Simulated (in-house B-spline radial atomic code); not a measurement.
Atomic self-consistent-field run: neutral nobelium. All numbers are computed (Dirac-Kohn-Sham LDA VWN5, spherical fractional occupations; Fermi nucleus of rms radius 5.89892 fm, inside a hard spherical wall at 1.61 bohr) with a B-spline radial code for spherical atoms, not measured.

Command:
```bash
python run_scf.py task.json out
```
Settings (nuclear radius in fm, mass in u):
```
Z                102
configuration    [Rn] 5f14 7s1 7p1
hamiltonian      dirac
method           lda,vwn
spin_polarised   False
nucleus          fermi
rms_radius       5.89892
atomic_mass      259.101
speed_of_light   137.035999084
wall_radius      1.61
```

Output (hartree, bohr):
```
 radial grid: 56 intervals, B-splines of order 8, outer radius 1.61 bohr

 iter        energy (Eh)    residual
    1      -36668.036317    2.49e+00
    2      -36671.848220    5.68e-01
    3      -36678.209259    8.18e-02
    4      -36678.230526    3.23e-02
    5      -36678.231401    4.65e-03
    6      -36678.231438    1.07e-03
    7      -36678.231452    1.12e-04
    8      -36678.231452    1.07e-05
    9      -36678.231452    4.54e-08

 total energy                    -36678.23145
 kinetic                           48203.0898
 electron-nucleus                 -98338.8341
 Hartree                           14034.1678
 exchange-correlation               -576.6549

 first-order corrections (not in the total)
   Gaunt                            61.8569
   retardation                      -6.4361
   frequency dependence             -1.6448
   self-energy                      54.0621
   Uehling                         -16.0430
   Wichmann-Kroll                    0.9482

 orbital      occ     eigenvalue          <r>       <r^2>       <1/r>       <r^4>     <1/r^2>       r_max    small
 1s1/2      2.000     -5482.4451    0.0116306 0.000193201     149.289 1.11097e-07     66819.9    0.006643  1.63e-01
 2s1/2      2.000     -1061.5764    0.0478748  0.00279271     38.7553 1.42129e-05     11792.5     0.04117  3.92e-02
 2p1/2      2.000     -1029.2857    0.0380614  0.00186759      38.889 7.79354e-06     3969.95     0.02832  3.95e-02
 2p3/2      4.000      -791.2387    0.0497512  0.00302099     25.7058 1.79998e-05     911.925     0.03866  3.18e-02
 3s1/2      2.000      -271.8991     0.125454   0.0181919      13.892 0.000505904     2843.24      0.1171  1.36e-02
 3p1/2      2.000      -256.6343     0.116933   0.0161116     13.8406 0.000418279     1004.45      0.1074  1.37e-02
 3p3/2      4.000      -200.3639      0.13784   0.0221267     10.3313 0.000767073     234.248      0.1277  1.14e-02
 3d3/2      4.000      -176.2520     0.118094   0.0163766     10.2389 0.000472187     132.923     0.09731  1.13e-02
 3d5/2      6.000      -165.6089     0.124055   0.0179438     9.61673 0.000556767     113.844      0.1025  1.07e-02
 4s1/2      2.000       -68.9771     0.270683   0.0829338     5.94819  0.00985092     804.763      0.2595  5.14e-03
 4p1/2      2.000       -61.7882      0.26719   0.0814975     5.84914  0.00973649     282.517      0.2543  5.05e-03
 4p3/2      4.000       -46.4425     0.307148    0.107212     4.64345   0.0166846     66.8923      0.2927  4.15e-03
 4d3/2      4.000       -35.0811     0.300458    0.104029     4.47242   0.0165748     36.7191      0.2791  3.93e-03
 4d5/2      6.000       -32.3985     0.311816    0.111807     4.25132   0.0190726     31.5086      0.2896  3.73e-03
 5s1/2      2.000       -12.1977     0.554972    0.345207     2.66922    0.167722     219.976      0.5288  1.76e-03
 5p1/2      2.000        -9.2228     0.572208    0.368684     2.55081    0.194418     73.7917      0.5391  1.64e-03
 5p3/2      4.000        -5.3794     0.662171    0.491922     2.07265    0.341055     17.2237      0.6192  1.28e-03
 4f5/2      6.000       -17.3886     0.294299    0.100716     4.01475   0.0176406     19.4359      0.2408  3.38e-03
 4f7/2      8.000       -16.6392     0.299741    0.104328     3.93179   0.0188655     18.5512      0.2453  3.30e-03
 5d3/2      4.000        -1.0986     0.721448    0.585465      1.8463     0.48461     8.34658      0.6596  1.05e-03
 5d5/2      6.000        -0.5592     0.746903    0.625319     1.76269    0.545419     7.13696      0.6858  9.82e-04
 6s1/2      2.000         2.3929     0.992123     1.07034     1.39132     1.40511     71.8316       1.057  7.24e-04
 6p1/2      2.000         3.6737      1.00352     1.09852     1.38317     1.48271     26.5532       1.087  7.45e-04
 6p3/2      4.000         5.3315      1.01808     1.14431     1.36932     1.63799     9.19547       1.156  8.52e-04
 5f5/2      6.000         4.3470     0.854871    0.809619     1.45303    0.874684     3.46772       0.814  7.02e-04
 5f7/2      8.000         4.4496     0.862971    0.823569     1.43433    0.899655     3.34299      0.8283  6.90e-04
 7s1/2      1.000        14.2412     0.979638     1.10749     1.65356     1.71508     120.136       1.324  1.41e-03
 7p1/2      0.333        15.6617     0.969165     1.09057     1.67756     1.68526     45.1838       1.332  1.45e-03
 7p3/2      0.667        18.4655     0.962091      1.0804     1.63619     1.67464     14.4119       1.354  1.58e-03
```

Time taken, with all properties: 0.78 s on 1 thread of Arm Neoverse V2, with other jobs on the host.

For the Dirac Hamiltonian the kinetic term is c α·p + (β - 1)c².
